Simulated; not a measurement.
Results of a calculation; reference values are marked as such.
Cs4+, configuration [Kr] 4d10 5s2 5p1 5d2 (not the ground configuration).

Code: a radial shooting solver on a logarithmic mesh with Libxc functionals. Model: Dirac Kohn-Sham, XLYP, spin-unpolarised, spherical densities, finite nucleus; open shells are shared between the two j in proportion to 2j + 1; Fermi nuclear charge, rms radius 4.8041 fm.

Energy parts (eV):
part                      energy
total                 -211865.30
kinetic                225619.32
electron-nucleus      -512707.55
Hartree                 80458.58
exchange-correlation    -5235.65

Orbitals (lengths in bohr, moments of r in powers of bohr; <r^-3> diverges for s and p1/2; r(max) is where P^2 peaks):
orbital,occ.,eigenvalue (eV),<1/r>,r(max),<r^-3>,<r^4>
1s1/2,2,-35826.97,59.40,0.01678,-,2.245e-06
2s1/2,2,-5659.257,13.92,0.09502,-,0.0003767
2p1/2,2,-5327.628,13.90,0.07268,-,0.0002390
2p3/2,4,-4975.108,12.73,0.07766,5927,0.0002911
3s1/2,2,-1215.048,4.989,0.2727,-,0.01584
3p1/2,2,-1076.421,4.901,0.2592,-,0.01495
3p3/2,4,-1008.871,4.611,0.2702,1163,0.01739
3d3/2,4,-765.0672,4.471,0.2185,188.0,0.01379
3d5/2,6,-750.7232,4.396,0.2216,172.8,0.01445
4s1/2,2,-268.1668,2.038,0.6425,-,0.4314
4p1/2,2,-218.3563,1.932,0.6561,-,0.5207
4p3/2,4,-204.4952,1.838,0.6802,239.2,0.6034
4d3/2,4,-123.3185,1.610,0.7146,31.05,1.018
4d5/2,6,-120.9969,1.587,0.7227,28.29,1.067
4f5/2,0,-34.7504,1.010,0.8705,2.565,10.05
4f7/2,0,-34.5754,1.003,0.8764,2.508,10.28
5s1/2,2,-69.1773,0.8204,1.487,-,12.20
5p1/2,0.333333,-55.2728,0.7376,1.621,-,18.42
5p3/2,0.666667,-52.9780,0.7091,1.679,39.79,20.99
5d3/2,0.8,-33.3153,0.5503,2.097,4.007,57.71
5d5/2,1.2,-33.0166,0.5450,2.117,3.677,59.70
6s1/2,0,-28.3039,0.3943,3.203,-,204.6
6p1/2,0,-23.8388,0.3558,3.580,-,310.5
6p3/2,0,-23.2082,0.3465,3.681,11.06,340.6
6d3/2,0,-16.5412,0.2869,4.615,1.358,811.1
6d5/2,0,-16.4392,0.2854,4.642,1.256,829.4

The highest occupied level is 5d5/2 at -33.017 eV. The configuration is held as typed, so some empty levels lie below it. The density falls to 0.001 e/bohr^3 at r = 3.86 bohr.

Cost: the run behind this took 0.25 s (wall time) on one thread (processor not recorded).
